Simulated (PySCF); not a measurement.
Compound: C6HF5.
SMILES with atom numbers: `[F:1][c:2]1[cH:3][c:4]([F:5])[c:6]([F:7])[c:8]([F:9])[c:10]1[F:11]` (hydrogens: H12 on C3)

Computed geometry: GFN2-xTB, gas phase.

Entries marked ? are missing. Bonds in one row agree within 0.01 Å.

```json
{"coordinate": "F1–C2, C4–F5", "value": "1.333 Å"}
{"coordinate": "C2–C3, C3–C4", "value": "?"}
{"coordinate": "C6–F7, C10–F11", "value": "?"}
{"coordinate": "C6–C8, C8–C10", "value": "?"}
{"coordinate": "C8–F9", "value": "1.331 Å"}
{"coordinate": "C2–C10, C4–C6", "value": "?"}
{"coordinate": "C3–H12", "value": "1.078 Å"}
{"coordinate": "F1–C2–C3", "value": "?"}
{"coordinate": "F1–C2–C10", "value": "119.6°"}
{"coordinate": "C3–C2–C10", "value": "121.0°"}
{"coordinate": "C2–C3–C4", "value": "119.2°"}
{"coordinate": "C4–C6–F7", "value": "?"}
{"coordinate": "C4–C6–C8", "value": "119.3°"}
{"coordinate": "F7–C6–C8", "value": "?"}
{"coordinate": "C6–C8–F9", "value": "119.9°"}
{"coordinate": "C6–C8–C10", "value": "120.2°"}
```

Task: Fill in the missing values.

Result: 
- C2–C3, C3–C4 = 1.383 Å, aromatic (aromatic C–F carbon to aromatic CH carbon); 0.08 Å below the sum of covalent radii, 1.46 Å.
- C6–F7, C10–F11 = 1.333 Å, drawn single (aromatic C–F carbon to aryl fluorine); 0.03 Å above the sum of covalent radii, 1.30 Å.
- C6–C8, C8–C10 = 1.393 Å, aromatic (both ends aromatic C–F carbon); 0.07 Å below the sum of covalent radii, 1.46 Å.
- C2–C10, C4–C6 = 1.393 Å, aromatic (both ends aromatic C–F carbon); 0.07 Å below the sum of covalent radii, 1.46 Å.
- F1–C2–C3 = 119.4°, at the aromatic C–F carbon; the outer atoms are 2.346 Å apart.
- C4–C6–F7 = 120.7°, at the aromatic C–F carbon; the outer atoms are 2.369 Å apart.
- F7–C6–C8 = 120.0°, at the aromatic C–F carbon; the outer atoms are 2.361 Å apart.

Radii are Cordero's, carbon taken as 0.76, 0.73 or 0.69 Å for four, three, and two or fewer neighbours.

Not checked by GFN2-xTB frequencies.

Cost: the TDDFT CAM-B3LYP/def2-SVPD run behind this (12 atoms in its input) took 44 s on one thread (processor not recorded).
